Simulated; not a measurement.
Program: an electronic-structure code. Geometries: PBE0-D4/def2-TZVP. ΔE: electronic, gas phase. CCSD(T)/CBS is the MP2 limit (def2-TZVPP, def2-QZVPP) plus CCSD(T) − MP2 in def2-TZVPP, frozen cores. This one scheme is used for every species. DFT in def2-TZVPP. For Ge outer-core shells are correlated without core-valence functions, which leaves a few kJ/mol of doubt a bond. Scalar relativity is left out up to krypton. One conformer a species, not always the lowest.

Consider the ligand exchange at a Ge–C bond: `C=[CH][GeH2][OH]` + `NCF` → `[OH][GeH2][NH]CF` + ethylene.

```csv
level,ΔE (kJ/mol)
r2SCAN-D4,-27.7
PBE0-D4,-24.1
ωB97X-V,-29.4
r2SCAN,-27.4
PBE0,-23.2
CCSD(T)/def2-TZVPP,-29.3
MP2/CBS(def2),-29.3
CCSD/CBS(def2),-29.0
```

Q: What does CCSD(T)/CBS give? (Best estimate.)

A: Computed: -29.2 kJ/mol. The listed levels differ from it by 1.5, 5.1, -0.2, 1.8, 6.0, -0.1, -0.1, 0.2 kJ/mol.

Largest T1 diagnostic among the species: 0.012.

CCSD(T)/CBS has its own doubt, a few kJ/mol and more with outer-core shells, so smaller differences from it don't rank the levels.

Wall times of runs on species here (6 to 11 atoms): PBE0-D4/def2-TZVPP single point (4 runs), 0.5 to 3.7 s each; CCSD(T)/def2-TZVPP single point (4 runs), 2.7 s to 5.4 min each. They ran on 2 to 4 threads of various AMD EPYC and Arm Neoverse processors. The hosts were shared with other jobs. The program was a development build.
